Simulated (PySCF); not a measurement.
- shielding tensors at PBE0/pcSseg-1 (GIAO)
- structure optimised with GFN2-xTB
- run in PySCF
- no relativistic terms, isolated molecule, rapidly exchanging positions averaged, one conformer

Referencing at the same level of theory: TMS for $^{1}$H, $^{13}$C. Shifts are as computed. Against solution values, carbons near 30 ppm lie about +3 ppm off and those near 130 ppm about +5 ppm. Of 1211 compounds with measured shifts, 218 miss one by over three times the rms of a fit or turn the order of signals round; such compounds aren't used in these exercises.

**Question.** Order these molecules by the shift of their most shielded carbon, lowest δ first.
A. Fc1cccc(-n2ncc(F)n2)c1
B. CO[C@]12C[C@H]1C2
C. C[Si@@H]1[SiH2]C[Si@@H]1[SiH3]
D. Fc1ccc(-n2ncnc2F)cc1
E. CC/C=C\C=O

**Answer.** C (-11.0 ppm, sp3 CH2 bonded to 2 Si), B (7.8 ppm, three-membered-ring carbon), E (16.0 ppm, methyl carbon), A (110.9 ppm, aromatic CH), D (122.5 ppm, aromatic CH).

**Question.** Order these molecules by the shift of their most deshielded carbon-bound hydrogen, lowest δ first.
A. CO[C@]12C[C@H]1C2
B. CC/C=C\C=O
C. C[Si@@H]1[SiH2]C[Si@@H]1[SiH3]
D. Fc1cccc(-n2ncc(F)n2)c1

**Answer.** C (0.76 ppm, hydrogen on an sp3 CH2 bonded to 2 Si), A (3.75 ppm, hydrogen on a methyl carbon bonded to O), D (8.37 ppm, hydrogen on an aromatic CH), B (10.11 ppm, hydrogen on an aldehyde carbonyl carbon).

**Question.** How many $^{13}$C and $^{1}$H signals does each give (equivalence by symmetry and fast rotation, but not about amide C–N or C=N bonds)? `CO[C@]12C[C@H]1C2`, `Fc1ccc(-n2ncnc2F)cc1`, `Fc1cccc(-n2ncc(F)n2)c1`, `CC/C=C\C=O`, `C[Si@@H]1[SiH2]C[Si@@H]1[SiH3]`

**Answer.** CO[C@]12C[C@H]1C2: 4 C, 4 H; Fc1ccc(-n2ncnc2F)cc1: 6 C, 3 H; Fc1cccc(-n2ncc(F)n2)c1: 8 C, 5 H; CC/C=C\C=O: 5 C, 5 H; C[Si@@H]1[SiH2]C[Si@@H]1[SiH3]: 2 C, 8 H.

Run times: 5 timed runs behind this (PBE0/pcSseg-1 NMR shielding; inputs of 14 to 18 atoms) took 12 to 84 s of wall time each (median 52 s), on one thread of various AMD EPYC, Arm Neoverse and Intel Xeon processors. The hosts were shared with other jobs, which can slow a run.
